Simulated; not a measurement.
Reaction (substitution at a C–Si bond): `C[SiH2]N[SiH2]F` + `[OH][Ge]([OH])([SiH3])[Cl]` → `C[O][Ge]([OH])([SiH3])[Cl]` + `F[SiH2]N[SiH3]`

Gas-phase electronic energies from the program, PBE0-D4/def2-TZVP geometries. CCSD(T)/CBS is the MP2 limit (def2-TZVPP, def2-QZVPP) plus CCSD(T) − MP2 in def2-TZVPP, frozen cores. This one scheme is used for every species. Functionals use def2-TZVPP. B3LYP here is the variant with VWN-RPA as its local correlation; programs differ in this. For Ge outer-core shells are correlated without core-valence functions, which leaves a few kJ/mol of doubt a bond. Scalar relativity is left out up to krypton. One conformer a species, not always the lowest.

`C[SiH2]N[SiH2]F`:

Cartesian coordinates in Å:
```
C -0.757 1.934 -0.515
Si 0.452 0.548 -0.819
N -0.116 -0.986 -0.233
Si 0.392 -1.838 1.152
F -0.367 -1.361 2.482
H -0.360 2.880 -0.892
H -0.957 2.046 0.553
H -1.707 1.745 -1.020
H 0.719 0.448 -2.280
H 1.729 0.802 -0.101
H -0.926 -1.367 -0.704
H 0.069 -3.274 0.993
H 1.829 -1.578 1.383
```

`[OH][Ge]([OH])([SiH3])[Cl]`:

Cartesian coordinates in Å:
```
O -1.549 0.496 1.260
Ge 0.045 0.306 0.537
O 0.988 -0.697 1.652
Si -0.198 -0.533 -1.676
Cl 1.076 2.218 0.513
H -1.506 0.614 2.214
H 1.857 -0.325 1.823
H -1.029 0.423 -2.446
H -0.844 -1.866 -1.613
H 1.159 -0.637 -2.265
```

`C[O][Ge]([OH])([SiH3])[Cl]`:

```xyz
13

C    -0.184   -1.686    1.343
O     0.183   -0.324    1.392
Ge    0.656    0.550   -0.070
O     1.378    2.040    0.521
Si   -1.071    1.029   -1.639
Cl    2.177   -0.671   -1.026
H    -0.387   -2.010    2.365
H     0.617   -2.308    0.931
H    -1.091   -1.846    0.747
H     1.950    1.890    1.279
H    -0.461    1.691   -2.816
H    -1.688   -0.262   -2.031
H    -2.078    1.908   -0.996
```

`F[SiH2]N[SiH3]`:

Z-matrix (Å, degrees):
```
Si
N 1 1.706
F 1 1.601 2 112.6
H 1 1.478 2 108.8 3 117.8
H 1 1.480 2 109.3 3 -117.5
Si 2 1.733 1 128.1 3 -87.6
H 2 1.011 1 115.6 3 85.3
H 6 1.487 2 110.9 1 -127.0
H 6 1.487 2 112.0 1 112.6
H 6 1.483 2 106.7 1 -7.3
```

(1) Is it downhill or uphill in electronic energy at CCSD(T)/CBS, and by how much? (An estimate is asked.)

(2) What do these levels give: PBE0-D4, B3LYP-D4, ωB97M-V, B2PLYP, PBE, r2SCAN, PBE0, B3LYP, CCSD/def2-TZVPP, SCS-MP2/def2-QZVPP, HF/CBS(def2), CCSD/CBS(def2)? (An estimate is asked.)

Largest T1 diagnostic among the species: 0.012.

Answers

(1) The calculation gave: Uphill: ΔE = +24.8 kcal/mol.

(2) The program gave: PBE0-D4 24.8, B3LYP-D4 23.1, ωB97M-V 24.8, B2PLYP 23.9, PBE 24.6, r2SCAN 25.1, PBE0 25.0, B3LYP 23.5, CCSD/def2-TZVPP 23.7, SCS-MP2/def2-QZVPP 24.2, HF/CBS(def2) 21.7, CCSD/CBS(def2) 24.8 kcal/mol.

In def2-TZVPP, CCSD(T) changes the Hartree–Fock value by +2.0 kcal/mol (the triples alone add +0.0 kcal/mol) and MP2 changes it by +3.6 kcal/mol.

Wall-clock times of runs on species here (10 to 13 atoms): PBE0-D4/def2-TZVPP single point (4 runs), 2.1 to 10 s each on 2 to 4 threads, plus one NVIDIA H100 GPU for one of the runs; B97M-V/def2-TZVPP single point (3 runs), 4.4 to 11 s each on 2 to 4 threads; CCSD(T)/def2-QZVPP single point, 13 s on one NVIDIA H100 GPU, with 2 threads; MP2/def2-QZVPP single point (3 runs), 11 to 39 s each on 2 to 4 threads, plus one NVIDIA H100 GPU for one of the runs; PBE0-D4/def2-TZVP relaxation (4 runs), 10 to 63 s each on 2 to 4 threads, plus one NVIDIA H100 GPU for 2 of the runs; PBE0-D4/def2-TZVP vibrational analysis (3 runs), 46 s to 3.6 min each on 2 to 4 threads, plus one NVIDIA H100 GPU for one of the runs. They ran on various AMD EPYC, Arm Neoverse and Intel Xeon processors. The hosts and some GPUs were shared, and the program was a development build.
